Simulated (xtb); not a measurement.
CH4ClFOSi, SMILES F[SiH](OC)Cl. All values are semi-empirical tight-binding results from xtb (GFN2-xTB unless named), good for trends rather than for accurate numbers. The structure is a stationary point at GFN2-xTB. This is a generated structure with no PubChem entry under its InChIKey; it may be hypothetical. One conformer was computed; it need not be the lowest.

```json
{
  "orbital_gap": "7.21 eV",
  "dipole_moment": "3.17 D",
  "zero_point_energy": "33.9 kcal/mol",
  "G − E(el) at 298.15 K (modified RRHO)": "13.7 kcal/mol",
  "static polarisability (D4 model)": "65.3 bohr³",
  "solvation energy, GFN2-xTB/ALPB(water)": "-0.9 kcal/mol",
  "solvation energy, GFN2-xTB/ALPB(hexane)": "-2.8 kcal/mol"
}
```
